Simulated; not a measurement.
The gadolinium ion Gd10+, configuration [Kr] 4d10 4f5 5s2 5f1 (not the ground configuration). Calculated with a radial shooting solver on a logarithmic mesh with Libxc functionals: scalar-relativistic Kohn-Sham, BLYP, spin-polarised, spherical densities, finite nucleus; open shells are filled with parallel spins first (spin-orbit coupling, left out, can overturn this in heavy ions); Fermi nuclear charge, rms radius 5.1569 fm.

Unscreened Slater integrals over Kohn-Sham orbitals (hartree). They are taken over the spin-up orbitals. Empty in this configuration: 5p.

\begin{tabular}{lr}
integral & value \\ \hline
F0(5f,5f) & 0.48181 \\
F2(5f,5f) & 0.24994 \\
F4(5f,5f) & 0.17071 \\
F6(5f,5f) & 0.12865 \\
F0(5f,4f) & 0.62634 \\
F2(5f,4f) & 0.16524 \\
F4(5f,4f) & 0.081153 \\
F6(5f,4f) & 0.052654 \\
G0(5f,4f) & 0.059939 \\
G2(5f,4f) & 0.071038 \\
G4(5f,4f) & 0.054402 \\
G6(5f,4f) & 0.042144 \\
F0(5f,5s) & 0.56542 \\
G3(5f,5s) & 0.11727 \\
F0(5f,4d) & 0.63696 \\
F2(5f,4d) & 0.14846 \\
F4(5f,4d) & 0.068872 \\
G1(5f,4d) & 0.056930 \\
G3(5f,4d) & 0.048828 \\
G5(5f,4d) & 0.038477 \\
F0(5f,5p) & 0.55358 \\
F2(5f,5p) & 0.24672 \\
G2(5f,5p) & 0.18026 \\
G4(5f,5p) & 0.12571 \\
F0(4f,4f) & 1.2841 \\
F2(4f,4f) & 0.63719 \\
F4(4f,4f) & 0.40553 \\
F6(4f,4f) & 0.29344 \\
F0(4f,5s) & 0.89557 \\
G3(4f,5s) & 0.14658 \\
F0(4f,4d) & 1.3544 \\
F2(4f,4d) & 0.67008 \\
F4(4f,4d) & 0.43289 \\
G1(4f,4d) & 0.78490 \\
G3(4f,4d) & 0.50089 \\
G5(4f,4d) & 0.35645 \\
F0(4f,5p) & 0.83721 \\
F2(4f,5p) & 0.29911 \\
G2(4f,5p) & 0.12706 \\
G4(4f,5p) & 0.10725 \\
F0(5s,5s) & 0.76317 \\
F0(5s,4d) & 0.91995 \\
G2(5s,4d) & 0.10638 \\
F0(5s,5p) & 0.72895 \\
G1(5s,5p) & 0.49754 \\
F0(4d,4d) & 1.4464 \\
F2(4d,4d) & 0.73823 \\
F4(4d,4d) & 0.49546 \\
F0(4d,5p) & 0.85751 \\
F2(4d,5p) & 0.27513 \\
G1(4d,5p) & 0.080150 \\
G3(4d,5p) & 0.080168 \\
F0(5p,5p) & 0.70030 \\
F2(5p,5p) & 0.38171 \\
\end{tabular}

Derived for the open shells (J is the average intra-shell exchange parameter used in DFT+U). 4f: F4/F2 = 0.636, F6/F2 = 0.461, J = (286 F2 + 195 F4 + 250 F6)/6435 = 0.05201 hartree. 5f: F4/F2 = 0.683, F6/F2 = 0.515, J = (286 F2 + 195 F4 + 250 F6)/6435 = 0.02128 hartree.

Time and hardware: the calculation behind this needed 0.2 s on one thread (processor not recorded).
